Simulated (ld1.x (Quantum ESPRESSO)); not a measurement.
# PBE RRKJ dataset for Np, scalar-relativistic all-electron reference.

ld1.x (Quantum ESPRESSO) 7.5 input, shortened:

```
&input
   title='Np', zed=93., rel=1, dft='PBE', iswitch=3,
   config='[Rn] 5f4 6d1 7s0 7p0'
 /
 &inputp
   pseudotype=2, tm=.false., lloc=0,
   nlcc=.true., new_core_ps=.true.
 /
4
6P  2  1   6.00   0.00  2.45  2.45  0.0
6D  3  2   1.00   0.00  3.90  3.90  0.0
5F  4  3   4.00   0.00  1.30  1.30  0.0
6S  1  0   2.00   0.00  1.50  1.50  0.0
 &test
   configts(1)='5f4 6s2 6p6 6d1 7s0 7p0'
 /
```

Calculated quality:

| Quantity | Value |
| --- | --- |
| Cutoffs needed | 100 Ry and 110 Ry (the cutoffs (Ry, on a coarse ladder) from which the occupation-weighted sum of valence levels, in a spherical-Bessel basis at the reference potential, stays within 10 and 1 mRy of its value at 400 Ry) |
| Ghost test | no extra level below or beside the all-electron valence levels (p, d, f, s tested) (spherical-Bessel basis up to 400 Ry, 20 bohr box) |
| Largest excitation error | +199 meV (all-electron minus pseudo) for 5f4 6s1 6p6 6d1 7s2 7p0, out of 7 test configurations |

Generation and tests took about 3.1 s on one core of a shared server CPU.
